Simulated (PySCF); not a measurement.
Al(F)2(OH)(AsH3) (AlAsF₂H₄O), SMILES [AsH3].[OH][Al]([F])[F] (of its parts, which are bonded in the computed structure), neutral, multiplicity 1.

Geometry optimised at ωB97X-D3(BJ)/def2-SVP. A frequency run showed that this geometry is not a minimum. The structure was generated by enumeration; whether it is a known compound was not checked. The values are those of a single conformer.

These are TDA-PBE/def2-SVPD in PySCF values and carry that method's errors.

Vertical excitations. Isolated molecule, no solvent.

```csv
state,energy (eV),λ (nm),f,main pairs
S1,5.86,211,0.005,HOMO→LUMO 93 %
S2,5.92,209,0.005,HOMO→LUMO+1 99 %
S3,6.01,206,0.006,HOMO→LUMO+2 93 %
S4,6.49,191,0.019,HOMO−1→LUMO 94 %
S5,6.50,191,0.001,HOMO−1→LUMO+1 96 %
S6,6.66,186,0.019,HOMO−1→LUMO+2 92 %
S7,6.99,177,0.173,HOMO−2→LUMO 85 %
S8,7.00,177,0.024,HOMO→LUMO+3 92 %
S9,7.23,172,0.011,"HOMO−2→LUMO+1 56 %, HOMO−3→LUMO 32 %"
S10,7.25,171,0.014,"HOMO−2→LUMO+2 68 %, HOMO−3→LUMO+1 15 %"
T1,5.77,215,0,HOMO→LUMO 93 %
T2,5.86,212,0,HOMO→LUMO+1 100 %
T3,5.92,210,0,HOMO→LUMO+2 94 %
T4,6.35,195,0,HOMO−1→LUMO 87 %
```
Triplets are in the Tamm–Dancoff approximation.
